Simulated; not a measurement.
Basis sets compared for cis-V(THF)2Br4 (C8H16Br4O2V). Total charge 0; doublet. Geometry PBE-D4/def2-SVP. The program on 4 threads of AMD EPYC 7R13 on a shared host and a share (37 GiB) of an NVIDIA H100 80GB HBM3; times are rough, and most runs start from earlier orbitals.

```
atom   x (Å)   y (Å)   z (Å)
 Br1  -1.761   3.703   0.346
 Br2  -4.000   0.994   0.150
 Br3  -1.365   1.012   2.545
 Br4  -1.525   1.327  -2.302
  C5  -0.535  -1.475  -1.014
  C6  -0.408  -2.905  -0.509
  C7  -1.772  -3.112   0.163
  C8  -2.011  -1.769   0.845
  C9   1.437   0.744   0.940
 C10   2.810   0.974   0.324
 C11   2.658   2.394  -0.238
 C12   1.240   2.374  -0.799
 O13  -1.302  -0.792   0.017
 O14   0.514   1.419   0.040
 V15  -1.648   1.337   0.139
 H16   0.420  -0.930  -1.145
 H17  -1.100  -1.408  -1.970
 H18  -0.202  -3.621  -1.328
 H19   0.412  -2.988   0.236
 H20  -2.552  -3.304  -0.604
 H21  -1.789  -3.953   0.883
 H22  -3.072  -1.456   0.896
 H23  -1.575  -1.708   1.864
 H24   1.124  -0.315   1.018
 H25   1.339   1.204   1.947
 H26   3.623   0.876   1.069
 H27   3.003   0.247  -0.494
 H28   2.742   3.141   0.579
 H29   3.408   2.648  -1.012
 H30   0.704   3.342  -0.743
 H31   1.184   2.000  -1.843
```

Single mean-field runs in def2-TZVP are fitted with def2-universal-jkfit. Another isomer (doublet) lies 0.05 eV lower at PBE0-D4/def2-TZVP; other spin states weren't run for this one.

Binding counts from free atoms (Br doublet, C triplet, O triplet, V quartet, H doublet) in the same basis, without a counterpoise term.

```tsv
level	functions	energy (Eh)	HOMO (eV)	LUMO (eV)	binding per atom (eV)	wall time
PBE-D4/def2-SVP	379	-11701.7601	-4.83	-4.49	–	7.5 s
PBE0-D4/def2-SVP	379	-11702.1543	-6.96	-4.12	4.09	10 s
```

Q: Estimate the rows for PBE-D4/def2-TZVP (with forces), PBE0-D4/def2-TZVP.

A: 
```tsv
level	functions	energy (Eh)	HOMO (eV)	LUMO (eV)	binding per atom (eV)	wall time
PBE-D4/def2-TZVP (with forces)	643	-11703.6367	-4.95	-4.62	–	9 s
PBE0-D4/def2-TZVP	643	-11704.0217	-7.09	-4.12	–	13 s
```
